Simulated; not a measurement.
One start relaxed at several levels (unnamed code in def2-TZVP; PBE unrestricted, r2SCAN unrestricted, B3LYP (VWN5) unrestricted, PBE0 unrestricted): trisilane, multiplicity 1.

```xyz
11

Si     1.8712     0.7144    -0.0281
Si     0.1782    -0.8744    -0.1162
Si    -1.9710    -0.0740     0.1412
H      3.1789     0.2193    -0.1614
H      1.6154     1.6710    -1.1012
H      1.8085     1.4864     1.1927
H      0.4289    -1.9367     0.9537
H      0.2952    -1.6712    -1.3617
H     -2.2313     0.8695    -0.9774
H     -2.1258     0.6465     1.3715
H     -3.0484    -1.0508     0.0869
```
Charge 0, spin multiplicity 1.

Bonds are judged by distance (1.2 times the sum of covalent radii, 1.32 for bridging hydrogen, 1.5 where pieces are held stiffly; atoms across a flat four-ring of two O, N, S or halogen bridges, and doubly bridged s-block atoms, are not joined).

| level | first stationary point | lowering from it (kcal/mol) | final structure | point group | Si–Si bonds (Å) | Si–H bonds (Å) | lowest mode (cm⁻¹) | rough cost (core-s, shared machine) |
|---|---|---|---|---|---|---|---|---|
| PBE | minimum | 0.0 | same bonds | C2v | 2.350 | 1.497 to 1.500 | 84 | 300 |
| r2SCAN | minimum | 0.0 | same bonds | C2v | 2.340 | 1.487 to 1.490 | 87 | 500 |
| B3LYP (VWN5) | minimum | 0.0 | same bonds | C2v | 2.352 | 1.484 to 1.487 | 86 | 400 |
| PBE0 | minimum | 0.0 | same bonds | C2v | ___ | ___ | 85 | 400 |

**Question.** Estimate the withheld PBE0 entries.

**Answer.** 
- PBE0, Si–Si bonds (Å): 2.341
- PBE0, Si–H bonds (Å): 1.488 to 1.490

No other multiplicity that converged ends lower. At the end point <S²> = 0.00.
